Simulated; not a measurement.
Values are calculated unless marked as measured or tabulated.
Hg72+, configuration [He] 2s2 2p3 3s1 (not the ground configuration).

Level of theory: Dirac Kohn-Sham, LDA (Slater exchange, Perdew-Wang correlation), spin-unpolarised, spherical densities, finite nucleus; open shells fill j = l - 1/2 first; Fermi nuclear charge, rms radius 5.4648 fm (a radial shooting solver on a logarithmic mesh with Libxc functionals).

Energy parts (eV):
| part | energy |
|---|---|
| total | -310849.33 |
| kinetic | 382049.39 |
| electron-nucleus | -705314.86 |
| Hartree | 15372.95 |
| exchange-correlation | -2956.80 |

Orbitals (lengths in bohr, moments of r in powers of bohr; r(max) is where P^2 peaks; r(90%) holds 90 % of the orbital's charge):
orbital  occ.  eigenvalue (eV)      <r^2>   r(max)       <r^4>  r(90%)
1s1/2       2        -90837.93  0.0003799  0.01023   3.964e-07  0.0303
2s1/2       2        -21770.73   0.005431  0.05846  0.00005104   0.105
2p1/2       2        -21394.59   0.003788  0.04271  0.00002938  0.0917
2p3/2       1        -19311.03   0.004847  0.04989  0.00004504   0.102
3s1/2       1        -9136.231    0.02959   0.1544    0.001285   0.235

The highest occupied level is 3s1/2 at -9136.2 eV. Summed over all electrons, <r^2> = 0.05363 bohr^2, which gives a Langevin (diamagnetic) susceptibility term of -0.0425 x 10^-6 cm^3/mol. The electron density at the nucleus is 2.286e+06 e/bohr^3.

The run behind this took 0.03 s of wall time on one thread (processor not recorded).
